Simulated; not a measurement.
Program: an electronic-structure code.

The input (input.yaml):

```yaml
crystal:
  periodic: [false, false, false]
  atoms:
    - { symbol: Sn, position_ang: [-0.348967, -0.423309, 0.096752] }
    - { symbol: C, position_ang: [-0.3635, -0.346763, 2.248132] }
    - { symbol: H, position_ang: [-0.145655, -1.334997, 2.658938] }
    - { symbol: H, position_ang: [0.392845, 0.357527, 2.600891] }
    - { symbol: H, position_ang: [-1.343121, -0.023282, 2.606243] }
    - { symbol: H, position_ang: [1.167054, -0.980165, -0.46324] }
    - { symbol: H, position_ang: [-0.63509, 1.133667, -0.54819] }
    - { symbol: H, position_ang: [-1.567111, -1.483359, -0.464375] }
    - { symbol: P, position_ang: [2.697118, 3.244788, 1.31565] }
    - { symbol: H, position_ang: [3.275143, 1.951199, 1.335989] }
    - { symbol: H, position_ang: [1.886611, 2.976975, 0.184749] }
    - { symbol: H, position_ang: [1.681274, 2.917019, 2.248159] }
magnetization:
  spin_polarized: true
  initial_magnetization: 1
basis:
  gaussian: { orbitals: def2-SVP }
hamiltonian:
  xc: { name: BHLYP }
neb:
  order_check: false
  images: 7
  f_tol: 0.05
  max_iterations: 8
  final_atoms:
    - { symbol: Sn, position_ang: [0.78943422, 0.36777609, -0.77423705] }
    - { symbol: C, position_ang: [-0.61068724, 0.22260794, 3.44746946] }
    - { symbol: H, position_ang: [-1.52846858, 0.28854221, 2.86004561] }
    - { symbol: H, position_ang: [-0.17085483, -0.76846207, 3.32263078] }
    - { symbol: H, position_ang: [-0.84263293, 0.38712039, 4.50114133] }
    - { symbol: H, position_ang: [1.53254482, 0.10586484, -2.28999666] }
    - { symbol: H, position_ang: [-0.80912363, 0.91355111, -1.01561522] }
    - { symbol: H, position_ang: [0.76567965, -1.09432009, 0.10424549] }
    - { symbol: P, position_ang: [2.01243175, 2.09680943, 0.60617621] }
    - { symbol: H, position_ang: [3.28127801, 1.48960882, 0.42596442] }
    - { symbol: H, position_ang: [2.18129501, 2.99800754, -0.47562362] }
    - { symbol: H, position_ang: [0.09570476, 0.98219379, 3.10749726] }
  initial_path:
    images:
      - { positions_ang: [[-0.348967, -0.423309, 0.096752], [-0.3635, -0.346763, 2.248132], [-0.145655, -1.334997, 2.658938], [0.392845, 0.357527, 2.600891], [-1.343121, -0.023282, 2.606243], [1.167054, -0.980165, -0.46324], [-0.63509, 1.133667, -0.54819], [-1.567111, -1.483359, -0.464375], [2.697118, 3.244788, 1.31565], [3.275143, 1.951199, 1.335989], [1.886611, 2.976975, 0.184749], [1.681274, 2.917019, 2.248159]] }
      - { positions_ang: [[-0.26494088, -0.3176704, 0.07425421], [-0.2762326, -0.25352282, 2.31275276], [-0.36434497, -1.06583735, 2.71409692], [0.47916835, 0.094018, 2.67201839], [-0.9477687, 0.24389938, 2.67125878], [1.28227873, -0.74531362, -0.49023314], [-0.67696816, 1.20756939, -0.55828906], [-1.3905953, -1.46490858, -0.48778521], [2.39251697, 2.97388042, 1.20042208], [3.09665879, 1.88996213, 1.41530876], [1.91107142, 2.94767932, 0.07022619], [1.45575735, 2.47954415, 2.22566732]] }
      - { positions_ang: [[-0.18091477, -0.2120318, 0.05175642], [-0.1889652, -0.16028265, 2.37737353], [-0.58303493, -0.7966777, 2.76925584], [0.5654917, -0.169491, 2.74314578], [-0.55241641, 0.51108075, 2.73627455], [1.39750346, -0.51046225, -0.51722627], [-0.71884631, 1.28147178, -0.56838811], [-1.21407959, -1.44645816, -0.51119542], [2.08791594, 2.70297284, 1.08519415], [2.91817458, 1.82872525, 1.49462853], [1.93553184, 2.91838364, -0.04429662], [1.23024069, 2.0420693, 2.20317563]] }
      - { positions_ang: [[-0.09688865, -0.10639321, 0.02925862], [-0.1016978, -0.06704247, 2.44199429], [-0.8017249, -0.52751805, 2.82441476], [0.65181505, -0.43299999, 2.81427317], [-0.15706411, 0.77826213, 2.80129033], [1.51272819, -0.27561087, -0.54421941], [-0.76072447, 1.35537416, -0.57848717], [-1.03756389, -1.42800774, -0.53460563], [1.78331491, 2.43206526, 0.96996623], [2.73969036, 1.76748838, 1.57394829], [1.95999226, 2.88908796, -0.15881942], [1.00472404, 1.60459445, 2.18068395]] }
      - { positions_ang: [[-0.01286254, -0.00075461, 0.00676083], [-0.0144304, 0.0261977, 2.50661505], [-1.02041486, -0.2583584, 2.87957368], [0.73813839, -0.69650899, 2.88540056], [0.23828819, 1.0454435, 2.8663061], [1.62795293, -0.0407595, -0.57121255], [-0.80260263, 1.42927655, -0.58858623], [-0.86104818, -1.40955732, -0.55801584], [1.47871388, 2.16115768, 0.8547383], [2.56120615, 1.7062515, 1.65326806], [1.98445268, 2.85979228, -0.27334223], [0.77920739, 1.16711959, 2.15819227]] }
      - { positions_ang: [[0.18771165, 0.09137807, -0.18848864], [-0.16349461, 0.07530026, 2.74182865], [-1.14742829, -0.12163325, 2.87469166], [0.51089009, -0.71449726, 2.99470811], [-0.03194209, 0.88086272, 3.27501491], [1.6041009, -0.00410341, -1.00090858], [-0.80423288, 1.30034519, -0.69534347], [-0.45436622, -1.33074801, -0.39245051], [1.61214335, 2.14507062, 0.79259778], [2.74122411, 1.65209083, 1.34644215], [2.03366326, 2.8943461, -0.32391258], [0.60833173, 1.12088814, 2.39551852]] }
      - { positions_ang: [[0.38828584, 0.18351074, -0.38373811], [-0.31255882, 0.12440282, 2.97704226], [-1.27444172, 0.0150919, 2.86980965], [0.28364178, -0.73248553, 3.10401567], [-0.30217237, 0.71628195, 3.68372372], [1.58024887, 0.03255267, -1.4306046], [-0.80586313, 1.17141383, -0.80210072], [-0.04768427, -1.25193871, -0.22688518], [1.74557282, 2.12898356, 0.73045726], [2.92124208, 1.59793016, 1.03961624], [2.08287385, 2.92889991, -0.37448293], [0.43745608, 1.07465669, 2.63284476]] }
      - { positions_ang: [[0.58886003, 0.27564342, -0.57898758], [-0.46162303, 0.17350538, 3.21225586], [-1.40145515, 0.15181706, 2.86492763], [0.05639348, -0.7504738, 3.21332322], [-0.57240265, 0.55170117, 4.09243252], [1.55639685, 0.06920876, -1.86030063], [-0.80749338, 1.04248247, -0.90885797], [0.35899769, -1.1731294, -0.06131985], [1.87900228, 2.11289649, 0.66831673], [3.10126004, 1.54376949, 0.73279033], [2.13208443, 2.96345373, -0.42505327], [0.26658042, 1.02842524, 2.87017101]] }
      - { positions_ang: [[0.78943422, 0.36777609, -0.77423705], [-0.61068724, 0.22260794, 3.44746946], [-1.52846858, 0.28854221, 2.86004561], [-0.17085483, -0.76846207, 3.32263078], [-0.84263293, 0.38712039, 4.50114133], [1.53254482, 0.10586484, -2.28999666], [-0.80912363, 0.91355111, -1.01561522], [0.76567965, -1.09432009, 0.10424549], [2.01243175, 2.09680943, 0.60617621], [3.28127801, 1.48960882, 0.42596442], [2.18129501, 2.99800754, -0.47562362], [0.09570476, 0.98219379, 3.10749726]] }
```

Launched with:

```bash
$ dft run input.yaml --threads 2 --pin off --max-ram 3072MiB --backend cpu --events-out ev --progress --plain --runs-dir out
```

**Question.** Does this input run?

**Answer.** The program refused the input.

```
Error: a molecule whose nuclei and cores have a total charge of 52 cannot have a net charge of 0 together with 1 unpaired electrons
```

Timing: a run of the BHLYP/def2-SVP path search behind this (12 atoms in its input) lasted 0.03 s of wall time on 2 threads of Arm Neoverse V1. The host was shared with other jobs. The program was a development build.
